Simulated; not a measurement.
Reactions of C$_{2}$H$_{6}$ClFGe (`C[CH](Cl)[GeH2][F]`).

Program: an electronic-structure code. Geometries: PBE0-D4/def2-TZVP. ΔE: electronic, gas phase. CBS: MP2 limit from def2 TZ/QZ plus the TZ coupled-cluster correction, frozen cores. This one scheme is used for every species. DFT in def2-TZVPP. Triplets are unrestricted, without spin–orbit coupling. For Ge outer-core shells are correlated without core-valence functions, which leaves a few kJ/mol of doubt a bond. Scalar relativity is left out up to krypton. Each species was taken in one conformer, which may not be the lowest.

```json
{"reaction": "`C[CH](Cl)[GeH2][F]` + H₂ → `[F][GeH2][CH2]Cl` + CH₄", "ωB97X-V (kJ/mol)": "-55", "PBE-D4 (kJ/mol)": "-51", "HF/CBS(def2) (kJ/mol)": "-78", "CCSD(T)/CBS(def2) (kJ/mol)": "-51"}
{"reaction": "`C[CH](Cl)[GeH2][F]` + NH₃ → `[NH2][GeH2][F]` + `CCCl`", "ωB97X-V (kJ/mol)": "-39", "PBE-D4 (kJ/mol)": "-32", "HF/CBS(def2) (kJ/mol)": "-58", "CCSD(T)/CBS(def2) (kJ/mol)": "-33"}
{"reaction": "`C[CH](Cl)[GeH2][F]` + H–F → `CC(F)Cl` + `[F][GeH3]`", "ωB97X-V (kJ/mol)": "42", "PBE-D4 (kJ/mol)": "47", "HF/CBS(def2) (kJ/mol)": "25", "CCSD(T)/CBS(def2) (kJ/mol)": "65"}
{"reaction": "`C[CH](Cl)[GeH2][F]` → `CCCl` + `[F][GeH]`", "ωB97X-V (kJ/mol)": "105", "PBE-D4 (kJ/mol)": "91", "HF/CBS(def2) (kJ/mol)": "73", "CCSD(T)/CBS(def2) (kJ/mol)": "104"}
{"reaction": "`C[CH](Cl)[GeH2][F]` → `[F][GeH2][CH2]Cl` + `[CH2]` (triplet)", "ωB97X-V (kJ/mol)": "460", "PBE-D4 (kJ/mol)": "456", "HF/CBS(def2) (kJ/mol)": "296", "CCSD(T)/CBS(def2) (kJ/mol)": "452"}
{"reaction": "`C[CH](Cl)[GeH2][F]` → `FC[CH](Cl)[GeH3]`", "ωB97X-V (kJ/mol)": "145", "PBE-D4 (kJ/mol)": "141", "HF/CBS(def2) (kJ/mol)": "153", "CCSD(T)/CBS(def2) (kJ/mol)": "150"}
```

Largest T1 diagnostic: 0.014, for `[F][GeH]`.

Wall-clock times of runs on species here (2 to 11 atoms): PBE0-D4/def2-TZVPP single point (13 runs), 0.05 to 6.5 s each on 2 to 4 threads; CCSD(T)/def2-TZVPP single point (13 runs), 0.1 s to 1.7 min each on 2 to 4 threads, plus one NVIDIA H100 GPU for 3 of the runs; wB97X-V/def2-TZVPP single point (13 runs), 0.15 to 14 s each on 2 to 4 threads; PBE0-D4/def2-TZVP vibrational analysis (10 runs), 0.15 to 86 s each on 2 threads. They ran on AMD EPYC 7R13 or Arm Neoverse V1 (where recorded). Some hosts and some GPUs were shared, and the program was a development build.
